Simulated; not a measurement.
Species: C5H9O, charge 0, multiplicity 2. It need not be the lowest isomer of its formula. SMILES: [CH2]CCCC=O
Coordinates optimised at B3LYP-D3(BJ)/def2-TZVP:
```xyz
15

C     -2.8728    -0.2497    -0.4625
C     -1.4850    -0.6109    -0.8441
C     -0.4187     0.0299     0.0453
C      0.9950    -0.3366    -0.3787
C      2.0859     0.2788     0.4537
O      1.9095     1.0177     1.3873
H     -3.7161    -0.8160    -0.8328
H     -3.0749     0.6498     0.1036
H     -1.3690    -1.7022    -0.8379
H     -1.2956    -0.3179    -1.8910
H     -0.5750    -0.2703     1.0835
H     -0.5300     1.1167     0.0280
H      1.1519    -1.4233    -0.3577
H      1.1889    -0.0494    -1.4209
H      3.1171     0.0017     0.1447
```
Charge 0, spin multiplicity 2.

Computed values are from the program. Correlated levels leave the core frozen unless marked. Open shells are spin-unrestricted. No spin-orbit coupling. No relativistic terms. Basis-set limits of correlation are two-point, X^-3; Hartree-Fock from the larger set. The bracket is a focal-point correction in the basis named.

### Question
What is the dipole moment at CCSD(T)/aug-cc-pVDZ?

### Answer
2.69 D.

### Question
What is the total energy at RI-MP2/CBS(cc-pVTZ,cc-pVQZ)+[CCSD(T)-MP2]/cc-pVTZ?

### Answer
-270.7718 Eh.

### Question
What is the atomisation energy De at RI-MP2/CBS(cc-pVTZ,cc-pVQZ)+[CCSD(T)-MP2]/cc-pVTZ?

### Answer
6067.6 kJ/mol.

### Question
What is the T1 diagnostic at CCSD/cc-pVTZ?

### Answer
0.013.
